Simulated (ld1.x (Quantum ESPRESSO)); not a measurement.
Building the PAW potential for Bk (Z = 97) (BLYP, scalar-relativistic).

| Property | Result |
| --- | --- |
| Element | berkelium (Bk) |
| Generator | ld1.x (Quantum ESPRESSO) 7.5 |
| Type | PAW |
| Functional | BLYP |
| Relativity | scalar-relativistic |
| Frozen core | [Xe] 4f14 5d10 |
| Valence charge | 19 |
| Reference configuration | 5f9 6s2 6p6 6d0 7s1 7p0 (charge +1) |
| Partial waves | 6s (bound): rcut 2.15, rcutus 2.65 bohr; 7s (bound): rcut 2.15, rcutus 2.65 bohr; 6p (bound): rcut 2.45, rcutus 3.25 bohr; 7p (bound, empty): rcut 2.45, rcutus 3.25 bohr; 6d (bound, empty): rcut 2.05, rcutus 2.70 bohr; 6d channel at 4.2 Ry: rcut 2.05, rcutus 2.70 bohr; 5f (bound): rcut 1.45, rcutus 1.85 bohr; 5f channel at 0.95 Ry: rcut 1.45, rcutus 1.85 bohr |
| Local potential | all-electron potential smoothed inside 2.55 bohr (lloc = -1) |
| Core correction | a·sin(br)/r model core, default radius (ld1.x builds one for every PAW set, though the input has nlcc=.false.) |
| Augmentation charge | BG, radius 1.10 bohr |

Poles of the logarithmic derivatives, all-electron (AE) and pseudo (PS). p: poles at -2.2, 1.7 (AE) and -2.2, -1.1, 1.2 (PS) Ry. d: poles at -0.0, 3.8 (AE) and -0.0, 3.8 (PS) Ry. f: poles at -0.7, 2.2 (AE) and -0.7, 2.2 (PS) Ry. Test radius 3.56 bohr.

- Configuration tests: test run stopped at test 1 of 7 (negative rho)
- Lowest eigenvalue of the overlap operator: -0.99 (p channel); it is negative, so in a basis up to 400 Ry S is not positive definite and the file is unfit for use

The ghost test of this file was not conclusive. Its overlap operator is not positive definite in a basis up to 400 Ry (lowest eigenvalue s -0.02, p -0.99), so the file is unfit for use: the generalised eigenproblem breaks down once the basis is large enough, and its test numbers describe a broken file.

The calculation behind this took 2.2 s of wall time on one thread (processor not recorded).
